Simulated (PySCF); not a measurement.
Compound: C2H8O2Si.
Numbering: `[CH3:1][O:2][CH2:3][O:4][SiH3:5]` (hydrogens: H6, H7, H8 on C1; H9, H10 on C3; H11, H12, H13 on Si5)

Structure used (PBE0-D3(BJ)/def2-SVP), in Å, numbered top down from 1:
```
atom  x, y, z in Å
C1    -1.6595    0.1694   -0.8464
O2    -0.6698   -0.8139   -0.6912
C3    -0.2310   -0.9782    0.6128
O4     0.5350    0.0950    1.0653
Si5    1.8447    0.6644    0.1845
H6    -1.3096    1.1639   -0.5201
H7    -1.9154    0.2164   -1.9130
H8    -2.5708   -0.0846   -0.2724
H9     0.3590   -1.9123    0.6147
H10   -1.0839   -1.0811    1.3112
H11    2.6380    1.4938    1.1316
H12    1.4155    1.5113   -0.9679
H13    2.6647   -0.4804   -0.3184
```

Linear response at CAM-B3LYP/def2-SVPD (PySCF, frozen core in the response, non-relativistic).

Static isotropic polarisability: 61.08 au (9.05 Å³), principal values 54.9, 60.2, 68.2 au.

**Question.** What is the polarisability at 1064 nm and at the sodium D line?

**Answer.** 61.54 au at 1064 nm (+0.8 %), 62.62 au at 589.3 nm (+2.5 %). The rise at 589.3 nm is 3.34 times that at 1064 nm; a pure ω² law gives 3.26. The lowest singlet lies at 164 nm, shorter than both wavelengths.

**Question.** What is the isotropic C6 coefficient between two such molecules, C6 = (3/π)∫α(iω)² dω?

**Answer.** 1565 au (Eh·bohr⁶) by a ten-point quadrature over imaginary frequencies, which is 935 eV·Å⁶ or 90.2 J·nm⁶/mol.

**Question.** Which effective excitation energy ω̄ makes London's formula C6 = (3/4)α²ω̄ exact here?

**Answer.** ω̄ = 4·C6/(3α²) = 0.559 Eh = 15.2 eV. A one-pole form α(ω) = α/(1 − ω²/ω̄²) fitted to the 1064 nm value gives 13.5 eV.

**Question.** What molar refraction at the D line follows from R = (4π/3)·N_A·α′, with α′ the polarisability volume?

**Answer.** α′ = 9.28 Å³ gives R = 23.41 cm³/mol, for isolated, non-vibrating species.

**Question.** How many electrons N does the Slater–Kirkwood formula C6 = (3/4)·√N·α^(3/2) need to give this C6?

**Answer.** N = (4·C6/3)²/α³ = 19.1; the species has 50 electrons in all.

**Question.** What n − 1 at the D line would an ideal gas of it have at 273.15 K and 1 atm (2.6868 × 10¹⁹ cm⁻³), by n − 1 = 2π·N·α′?

**Answer.** 15.66 × 10⁻⁴, a formal value whether or not that pressure can be reached.

**Question.** What does −C6/R⁶ come to at R = 12 Å between centres?

**Answer.** -30 J/mol. This is the leading, orientation-averaged term; C8 and higher terms are left out.

**Question.** The lowest 6 singlets have (eV, f): 7.54, 0.001; 7.80, 0.010; 8.03, 0.005; 8.35, 0.053; 8.48, 0.038; 8.58, 0.027. What share of the static polarisability do they carry in the sum over states α = Σ f/ω²?

**Answer.** 1.42 au, 2.3 % of α; the largest term, 0.56 au, is that of the state at 8.35 eV. Their oscillator strengths add up to 0.13. Higher states carry the rest.

One conformer stands for the species.

Time and hardware: the TDDFT CAM-B3LYP/def2-SVPD run behind this (13 atoms in its input) took 29 s on one thread of Intel Xeon Platinum 8259CL, with a peak memory of 0.78 GiB. The host was shared with other jobs.
